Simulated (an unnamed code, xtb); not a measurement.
One start, two levels: Ga(Me)2 (intended: SMILES [CH3][Ga][CH3]), every atom displaced at random, sigma 0.20 A.

```xyz
9

Ga    -0.0169     1.0564     0.2855
C     -0.6525     0.0699    -1.4588
H      0.6130     0.5905    -2.6862
H     -1.5146     0.9172    -1.7642
H     -1.1252    -1.0753    -1.7941
C      0.7254    -0.3925     1.8432
H      1.5256    -1.2153     1.3086
H     -0.5071    -0.3619     1.7793
H      0.9522     0.4110     2.4870
```
Charge 0, spin multiplicity 2.

With GFN2-xTB in xtb the first stationary point (minimum) lies 108.6 kcal/mol below the start; the intended bonds are there; point group C1.

Task: What does B3LYP (VWN5)/def2-TZVP, unrestricted as run in the unnamed code give from the same start?

Result: The same connectivity: the first stationary point (minimum) lies 126.1 kcal/mol below the start; the intended bonds are there; point group C1.
Bond lengths (Å): Ga1–C2 2.023, Ga1–C6 2.023, C2–H3 1.088, C2–H4 1.094, C2–H5 1.094, C6–H7 1.094, C6–H8 1.094, C6–H9 1.088; angles (°): C2–Ga1–C6 118.0, Ga1–C2–H3 112.9, Ga1–C2–H4 108.4, Ga1–C2–H5 108.9, H3–C2–H4 109.0, H3–C2–H5 109.4, H4–C2–H5 108.2, Ga1–C6–H7 108.4, Ga1–C6–H8 108.9, Ga1–C6–H9 112.9, H7–C6–H8 108.3, H7–C6–H9 109.0, H8–C6–H9 109.4. GFN2-xTB: This xTB method has no spin polarisation; the multiplicity only sets the occupations.
B3LYP (VWN5): <S²> = 0.75. Bonds are judged by distance (1.2 times the sum of covalent radii, 1.32 for bridging hydrogen, 1.5 where pieces are held stiffly; atoms across a flat four-ring of two O, N, S or halogen bridges, and doubly bridged s-block atoms, are not joined).
